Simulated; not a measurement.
A set of 12 reactions (ligand exchange), with CCSD(T)/CBS values in kJ/mol:

| reaction | ΔE |
| --- | --- |
| `BS[SiH3]` + `[OH][Mg][N]([SiH3])[SiH3]` → `[SiH3][O][Mg][N]([SiH3])[SiH3]` + `BS` | -75.8 |
| `O[SiH2][SiH2]CF` + H₂S → `O[SiH2][SiH2]S` + `CF` | -83.8 |
| `[SiH3][N]([SiH3])[GeH]` + `CNC` → `C[N](C)[GeH]` + `[SiH3]N[SiH3]` | -10.1 |
| `O[SiH](O)[GeH3]` + `O[SiH2]F` → `O[SiH](O)O[SiH2]F` + GeH₄ | -136.4 |
| `C[S][Al]([F])[Cl]` + HCl → `C[S][Al]([Cl])[Cl]` + H–F | 17.2 |
| `[SiH3][SiH3]` + `[OH][Al]([OH])[OH]` → `[OH][Al]([OH])[O][SiH3]` + SiH₄ | -105.6 |
| `C[SiH2]N(C)C` + `BN[SiH3]` → `BN([SiH3])[SiH2]C` + `CNC` | -1.0 |
| `B[SiH2][SbH][CH3]` + `C[NH][ZnH]` → `B[N](C)[ZnH]` + `[CH3][SbH][SiH3]` | -138.4 |
| `F[SiH](F)O[SiH2]S` + `[SH][GeH3]` → `F[SiH](F)[S][GeH3]` + `O[SiH2]S` | 63.7 |
| `C[O][Ti]([F])([Cl])[SeH]` + H–F → `C[O][Ti]([F])([F])[SeH]` + HCl | -4.4 |
| `N[Si](F)(Cl)Cl` + NH₃ → `N[Si](N)(F)Cl` + HCl | 21.5 |
| `[OH][Ga]([OH])[OH]` + HCl → `[OH][Ga]([OH])[Cl]` + H₂O | -59.2 |

Isolated molecules relaxed with PBE0-D4/def2-TZVP; ΔE leaves out vibrations. CCSD(T)/CBS is the MP2 limit (def2-TZVPP, def2-QZVPP) plus CCSD(T) − MP2 in def2-TZVPP, frozen cores. This one scheme is used for every species. Functionals use def2-TZVPP. B3LYP here is the variant with VWN-RPA as its local correlation; programs differ in this. Elements past krypton have def2 core potentials. For Ga, Ge, Mg, Sb, Se, Ti outer-core shells are correlated without core-valence functions, which leaves a few kJ/mol of doubt a bond. Scalar relativity is left out up to krypton. One conformer a species, not always the lowest. Close contacts that the SMILES don't draw, and that count in the energies: H···B 1.38 Å in `B[SiH2][SbH][CH3]`.

Task: Give the mean, mean absolute and largest difference (level minus CCSD(T)/CBS, kJ/mol) for: PBE-D4, r2SCAN-D4, B3LYP-D4, ωB97M-V, B2PLYP, r2SCAN, B3LYP, SCS-MP2/def2-TZVPP, CCSD/def2-TZVPP, HF/def2-QZVPP, MP2/def2-QZVPP, SCS-MP2/def2-QZVPP, MP2/CBS(def2), CCSD/CBS(def2). (Estimate.)

Result: the program gave:
```json
{"level": "PBE-D4", "mean": "6.0", "mean absolute": "11.6", "largest": "28.3"}
{"level": "r2SCAN-D4", "mean": "1.0", "mean absolute": "5.0", "largest": "-12.9"}
{"level": "B3LYP-D4", "mean": "-0.8", "mean absolute": "3.0", "largest": "-11.5"}
{"level": "ωB97M-V", "mean": "-1.1", "mean absolute": "3.7", "largest": "-15.3"}
{"level": "B2PLYP", "mean": "-1.1", "mean absolute": "4.5", "largest": "-11.8"}
{"level": "r2SCAN", "mean": "1.0", "mean absolute": "5.3", "largest": "-13.9"}
{"level": "B3LYP", "mean": "-0.8", "mean absolute": "6.0", "largest": "-18.2"}
{"level": "SCS-MP2/def2-TZVPP", "mean": "-2.7", "mean absolute": "5.3", "largest": "-17.6"}
{"level": "CCSD/def2-TZVPP", "mean": "-2.3", "mean absolute": "6.4", "largest": "-18.9"}
{"level": "HF/def2-QZVPP", "mean": "-12.0", "mean absolute": "20.0", "largest": "-74.5"}
{"level": "MP2/def2-QZVPP", "mean": "-0.2", "mean absolute": "3.8", "largest": "9.5"}
{"level": "SCS-MP2/def2-QZVPP", "mean": "-2.4", "mean absolute": "4.3", "largest": "-13.8"}
{"level": "MP2/CBS(def2)", "mean": "0.2", "mean absolute": "4.9", "largest": "12.6"}
{"level": "CCSD/CBS(def2)", "mean": "-1.5", "mean absolute": "3.2", "largest": "-9.3"}
```

The largest T1 diagnostic in the set is 0.023, for `C[O][Ti]([F])([Cl])[SeH]` (customary mark 0.02).

CCSD(T)/CBS is a level of theory with its own doubt, and the functionals carry their triple-zeta basis error, so these figures describe this set and don't rank the functionals.

Wall times of runs on species here (2 to 16 atoms): PBE-D4/def2-TZVPP single point (43 runs), 0.2 to 11 s each on 2 to 4 threads, plus one NVIDIA H100 GPU for 5 of the runs; B3LYP-D4/def2-TZVPP single point (43 runs), 0.25 to 25 s each on 2 to 4 threads, plus one NVIDIA H100 GPU for 5 of the runs; B97M-V/def2-TZVPP single point (36 runs), 0.45 to 26 s each on 2 to 4 threads, plus one NVIDIA H100 GPU for 3 of the runs; CCSD(T)/def2-QZVPP single point (12 runs), 0.75 to 33 s each on 2 threads, plus one NVIDIA H100 GPU for 3 of the runs; CCSD(T)/def2-TZVPP single point (41 runs), 0.25 s to 16 min each on 2 to 4 threads, plus one NVIDIA H100 GPU for 8 of the runs; PBE0-D4/def2-TZVP vibrational analysis (36 runs), 0.8 s to 4.3 min each on 2 to 4 threads, plus one NVIDIA H100 GPU for 3 of the runs. They ran on various AMD EPYC, Arm Neoverse and Intel Xeon processors (where recorded). Some hosts and some GPUs were shared, and the program was a development build.
